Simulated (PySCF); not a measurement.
What each rung costs, and what it gives

Saddle point of CH6BClO, closed shell (BH₂Cl ([BH2][Cl]) + CH₄O ([CH3][OH]) → CH₅BO ([BH2][O][CH3]) + HCl; bonds formed: Cl2–H5; dative contacts that become bonds: B1–O6; bonds broken: B1–Cl2, H5–O6), PBE0-D4/def2-TZVP structure:

```xyz
10
angstrom
B -0.8251 -0.4114 -0.8288
Cl -0.1805 1.5919 -1.7291
H -0.0514 -1.2105 -1.2601
H -1.9795 -0.3894 -1.1097
H -0.3174 1.2259 -0.2904
O -0.5028 0.1943 0.4607
C 0.7344 -0.1801 1.0691
H 1.5691 0.0051 0.3883
H 0.7015 -1.2389 1.3250
H 0.8518 0.4132 1.9749
```

Barriers are electronic and count from the start structure reached by relaxing down the imaginary mode.

Program: PySCF 2.14 with density fitting (its default auxiliary sets; JK sets also for MP2 and CCSD(T)). Basis: as named in each row. Cores are frozen in the correlated methods. B3LYP uses VWN-RPA correlation. Extrapolation: Hartree–Fock as exp(−7.88 √X), correlation as X^−2.97.

Times are rough, for one single point on 4 threads of a shared host (Arm Neoverse V1).

The estimate by CCSD(T) at an estimated basis limit (MP2 extrapolated from triple and quadruple zeta, plus CCSD(T) − MP2 in triple zeta) is 89.9 kJ/mol.

```
   method       basis  time (s)  barrier (kJ/mol)  method less estimate
       HF      STO-3G   under 1             173.2                  83.4
 B3LYP-D4       6-31G         3              98.3                   8.5
  PBE0-D4    def2-SVP         4              78.6                 -11.3
   PBE-D4    def2-SVP         5              62.6                 -27.2
      MP2  def2-QZVPP         6              86.8                  -3.1
    SPW92  def2-TZVPP        12              62.1                 -27.7
  PBE0-D4  def2-TZVPP        13              81.9                  -7.9
 BHLYP-D4  def2-TZVPP        13              94.4                   4.5
 B3LYP-D4  def2-TZVPP        14              79.1                 -10.8
   PBE-D4  def2-TZVPP        15              67.9                 -22.0
  CCSD(T)    def2-SVP        25              90.3                   0.4
r2SCAN-D4  def2-TZVPP        34              74.9                 -14.9
  wB97M-V  def2-TZVPP       200              88.0                  -1.9
  CCSD(T)  def2-TZVPP       610              89.6                  -0.3
```

All methods are single points on the PBE0-D4 structures.

The T1 diagnostic stays at or below 0.013.

The step is the kind of ligand exchange by which a precursor binds to a hydroxyl group, or is hydrolysed, in atomic layer deposition of oxides.

Labels in which every atom is bracketed show which atoms are joined, not bond orders.
